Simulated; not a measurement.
Reactions of Br2GaH2N (`[NH2][Ga]([Br])[Br]`).

Calculated with an electronic-structure code (gas phase, PBE0-D4/def2-TZVP geometries, no zero-point term in ΔE). CBS: MP2 limit from def2 TZ/QZ plus the TZ coupled-cluster correction, frozen cores. This one scheme is used for every species, atoms too. DFT in def2-TZVPP. No spin–orbit coupling; open shells (•) take unrestricted orbitals. Spin–orbit coupling would lower the free atoms: clearly for Br, Ga. Bonds to Br, Ga are less sure, by a few kJ/mol each and by 10 to 20 or more in all where they break to atoms, as the def2 sets lack core-valence functions. Scalar relativity is left out up to krypton. Each species was taken in one conformer, which may not be the lowest.

```
                                                           reaction  CCSD(T)/CBS(def2) (kcal/mol)
         `[NH2][Ga]([Br])[Br]` + NH₃ → `[NH2][Ga]([NH2])[Br]` + HBr                          21.5
                `[NH2][Ga]([Br])[Br]` + H₂ → `[NH2][GaH][Br]` + HBr                          24.7
           `[NH2][Ga]([Br])[Br]` + HCl → `[Cl][Ga]([Br])[Br]` + NH₃                         -14.8
                 `[NH2][Ga]([Br])[Br]` + H₂ → `[Br][GaH][Br]` + NH₃                             ?
          `[NH2][Ga]([Br])[Br]` + HCl → `[NH2][Ga]([Cl])[Br]` + HBr                           3.0
           `[NH2][Ga]([Br])[Br]` + H₂O → `[OH][Ga]([Br])[Br]` + NH₃                             ?
           `[NH2][Ga]([Br])[Br]` + HBr → `[Br][Ga]([Br])[Br]` + NH₃                         -17.9
                    `[NH2][Ga]([Br])[Br]` → 2 Br• + Ga• + 2 H• + N•                         422.7
`[NH2][Ga]([Br])[Br]` + `O[SiH3]` → `[SiH3][O][Ga]([Br])[Br]` + NH₃                             ?
      `[NH2][Ga]([Br])[Br]` + `CNC` → `C[N](C)[Ga]([Br])[Br]` + NH₃                          -2.4
```

Question: Fill in the missing values. (Best estimate.)

Answer: the program gave: `[NH2][Ga]([Br])[Br]` + H₂ → `[Br][GaH][Br]` + NH₃: +5.9 kcal/mol; `[NH2][Ga]([Br])[Br]` + H₂O → `[OH][Ga]([Br])[Br]` + NH₃: -1.7 kcal/mol; `[NH2][Ga]([Br])[Br]` + `O[SiH3]` → `[SiH3][O][Ga]([Br])[Br]` + NH₃: -5.7 kcal/mol.

Largest T1 diagnostic: 0.013, for Ga•.

Wall times of runs on species here (2 to 12 atoms): PBE0-D4/def2-TZVPP single point (17 runs), 0.05 to 12 s each on 2 to 4 threads, plus one NVIDIA H100 GPU for one of the runs; PBE0-D4/def2-TZVP vibrational analysis (17 runs), 0.15 s to 3.1 min each on 2 to 4 threads, plus one NVIDIA H100 GPU for 3 of the runs. They ran on various AMD EPYC and Arm Neoverse processors (where recorded). Some hosts and some GPUs were shared, so the times are rough. The program was a development build.
